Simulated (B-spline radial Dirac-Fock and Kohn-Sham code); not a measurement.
# Elastic scattering of 62.2 eV electrons by the At atom

The computed values come from a B-spline atomic structure program: relativistic (Dirac) partial waves in the static field of the Dirac-Fock atom with Furness-McCarthy exchange, without polarisation or absorption potentials. Below a few hundred eV the neglected polarisation potential matters, most of all at small angles.

| θ (°) | dσ/dΩ (a₀²/sr) | Sherman function |
| --- | --- | --- |
| 0 | 30.6 | 0.000 |
| 0.5 | 30.6 | -0.001 |
| 1 | 30.5 | -0.001 |
| 2 | 30.1 | -0.003 |
| 4 | 28.7 | -0.006 |
| 8 | 23.7 | -0.013 |
| 12 | 17.3 | -0.024 |
| 16 | 11.3 | -0.040 |
| 24 | 4.08 | -0.088 |
| 32 | 2.52 | -0.042 |
| 45 | 2.51 | 0.130 |
| 60 | 1.60 | 0.292 |
| 75 | 0.959 | 0.174 |
| 90 | 0.744 | -0.302 |
| 105 | 1.85 | -0.179 |
| 120 | 2.59 | -0.057 |
| 135 | 0.937 | 0.019 |
| 150 | 0.472 | -0.003 |
| 165 | 4.27 | -0.013 |
| 180 | 7.13 | 0.000 |

Q: What integrated cross sections go with this distribution?

A: The total elastic cross section is 26.9 a₀², the first transport cross section 20.7 a₀² and the second, weighted with (3/2) sin²θ, 19.5 a₀². The mean deflection is ⟨1 − cos θ⟩ = 0.771, and 40 % of the collisions scatter beyond 90°.

On this grid of angles the cross section has minima near 90°, 150°, from interference among the few low partial waves with large phase shifts.

Phase shifts modulo π (rad) for κ = −1 to −5: -0.643, -0.096, -0.006, -0.996, 0.682.
